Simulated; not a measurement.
Program: an electronic-structure code.

Input:

```yaml
crystal:
  periodic: [false, false, false]
  atoms:
    - { symbol: B, position_ang: [-0.167485, -0.052397, -0.277703] }
    - { symbol: O, position_ang: [-1.43918, 0.477025, -0.342299] }
    - { symbol: O, position_ang: [0.381438, -0.834701, -1.271652] }
    - { symbol: H, position_ang: [-0.210104, -0.991084, -2.028841] }
    - { symbol: C, position_ang: [0.692076, 0.239034, 1.011455] }
    - { symbol: H, position_ang: [-1.931881, 0.245171, -1.148822] }
    - { symbol: H, position_ang: [1.763715, 0.002658, 0.869187] }
    - { symbol: H, position_ang: [0.319909, -0.380772, 1.855538] }
    - { symbol: H, position_ang: [0.591411, 1.295166, 1.333035] }
basis:
  gaussian: { orbitals: def2-SVP }
hamiltonian:
  xc: pbe
  dispersion: d4
neb:
  order_check: false
  images: 7
  f_tol: 0.03
  max_iterations: 8
  max_displacement: 0.02
  optimiser: lbfgs
  final_atoms:
    - { symbol: B, position_ang: [0.67172948, -0.61931542, -0.24406065] }
    - { symbol: O, position_ang: [-1.55572576, 0.60558543, -1.102443] }
    - { symbol: O, position_ang: [0.65066686, -1.28667376, -1.26969298] }
    - { symbol: H, position_ang: [-0.99466562, 0.15606042, -1.76702003] }
    - { symbol: C, position_ang: [0.82765667, 0.16529212, 1.0668039] }
    - { symbol: H, position_ang: [-2.1774901, -0.1078095, -0.8636306] }
    - { symbol: H, position_ang: [1.88140119, 0.14481029, 1.40777358] }
    - { symbol: H, position_ang: [0.19016617, -0.27117513, 1.86163731] }
    - { symbol: H, position_ang: [0.50616011, 1.21332554, 0.91053047] }
  initial_path:
    images:
      - { positions_ang: [[-0.167485, -0.052397, -0.277703], [-1.43918, 0.477025, -0.342299], [0.381438, -0.834701, -1.271652], [-0.210104, -0.991084, -2.028841], [0.692076, 0.239034, 1.011455], [-1.931881, 0.245171, -1.148822], [1.763715, 0.002658, 0.869187], [0.319909, -0.380772, 1.855538], [0.591411, 1.295166, 1.333035]] }
      - { positions_ang: [[-0.06862721, -0.1011471, -0.30206911], [-1.3925447, 0.45717417, -0.51848117], [0.40737577, -0.87249508, -1.29884873], [-0.31080701, -0.85577763, -1.96203398], [0.69722514, 0.23334351, 1.01713557], [-1.96385638, 0.20472782, -1.0210294], [1.76673841, 0.00942122, 0.94112806], [0.28754083, -0.36565423, 1.84759866], [0.57685414, 1.29050731, 1.2964981]] }
      - { positions_ang: [[0.03023059, -0.1498972, -0.32643521], [-1.3459094, 0.43732334, -0.69466334], [0.43331355, -0.91028916, -1.32604546], [-0.41151003, -0.72047126, -1.89522696], [0.70237427, 0.22765303, 1.02281614], [-1.99583175, 0.16428464, -0.8932368], [1.76976182, 0.01618444, 1.01306912], [0.25517266, -0.35053646, 1.83965931], [0.56229729, 1.28584862, 1.25996119]] }
      - { positions_ang: [[0.12908838, -0.19864731, -0.35080132], [-1.29927409, 0.41747251, -0.8708455], [0.45925132, -0.94808323, -1.35324219], [-0.51221304, -0.58516488, -1.82841994], [0.70752341, 0.22196254, 1.02849672], [-2.02780713, 0.12384146, -0.76544419], [1.77278523, 0.02294766, 1.08501018], [0.22280449, -0.33541869, 1.83171997], [0.54774043, 1.28118993, 1.22342429]] }
      - { positions_ang: [[0.22794617, -0.24739741, -0.37516742], [-1.25263879, 0.39762168, -1.04702767], [0.48518909, -0.98587731, -1.38043893], [-0.61291606, -0.44985851, -1.76161292], [0.71267255, 0.21627206, 1.03417729], [-2.05978251, 0.08339829, -0.63765159], [1.77580864, 0.02971088, 1.15695124], [0.19043632, -0.32030092, 1.82378062], [0.53318358, 1.27653124, 1.18688738]] }
      - { positions_ang: [[0.338892, -0.34037691, -0.34239073], [-1.32841053, 0.44961262, -1.0608815], [0.52655854, -1.06107642, -1.35275244], [-0.70835345, -0.29837878, -1.7629647], [0.74141858, 0.20352707, 1.04233394], [-2.08920941, 0.03559634, -0.69414634], [1.80220678, 0.05848573, 1.21965682], [0.19036878, -0.30801947, 1.83324479], [0.52642771, 1.26072982, 1.11779815]] }
      - { positions_ang: [[0.44983783, -0.43335641, -0.30961403], [-1.40418227, 0.50160356, -1.07473533], [0.56792798, -1.13627553, -1.32506596], [-0.80379084, -0.14689905, -1.76431648], [0.77016461, 0.19078209, 1.05049059], [-2.11863631, -0.01220561, -0.7506411], [1.82860492, 0.08726058, 1.28236241], [0.19030124, -0.29573802, 1.84270897], [0.51967184, 1.24492839, 1.04870893]] }
      - { positions_ang: [[0.56078365, -0.52633592, -0.27683734], [-1.47995402, 0.5535945, -1.08858916], [0.60929742, -1.21147464, -1.29737947], [-0.89922823, 0.00458069, -1.76566826], [0.79891064, 0.17803711, 1.05864725], [-2.1480632, -0.06000756, -0.80713585], [1.85500305, 0.11603544, 1.345068], [0.19023371, -0.28345657, 1.85217314], [0.51291598, 1.22912697, 0.9796197]] }
      - { positions_ang: [[0.67172948, -0.61931542, -0.24406065], [-1.55572576, 0.60558543, -1.102443], [0.65066686, -1.28667376, -1.26969298], [-0.99466562, 0.15606042, -1.76702003], [0.82765667, 0.16529212, 1.0668039], [-2.1774901, -0.1078095, -0.8636306], [1.88140119, 0.14481029, 1.40777358], [0.19016617, -0.27117513, 1.86163731], [0.50616011, 1.21332554, 0.91053047]] }
  n_images: 5
```

Launched with:

```bash
$ dft run input.yaml --threads 2 --pin off --max-ram 3072MiB --backend cpu --events-out ev --progress --plain --runs-dir out
```

What does the program answer?

The input was rejected before any iteration.

```
Error: YAML parse error: error: line 46 column 3: unknown field `n_images`, expected one of images, spring, climbing, order_check, relax_end_points, f_tol, exx_force_gate, max_iterations, max_displacement, density_extrapolation, optimiser, initial_path, freeze_fraction, magnetization_jump, magnetization_bend, levels_near_fermi, parallel_images, constraints, final_atoms
  --> <input>:46:3
   |
44 |       - { positions_ang: [[0.56078365, -0.52633592, -0.27683734], […
45 |       - { positions_ang: [[0.67172948, -0.61931542, -0.24406065], […
46 |   n_images: 5
   |   ^ unknown field `n_images`, expected one of images, spring, climbing, order_check, relax_end_points, f_tol, exx_force_gate, max_iterations, max_displacement, density_extrapolation, optimiser, initial_path, freeze_fraction, magnetization_jump, magnetization_bend, levels_near_fermi, parallel_images, constraints, final_atoms
```

The PBE-D4/def2-SVP path search behind this (9 atoms in its input) lasted 0.02 s of wall time on 2 threads of Intel Xeon Platinum 8488C (Sapphire Rapids). The host was shared, so the time is rough. The program was a development build.
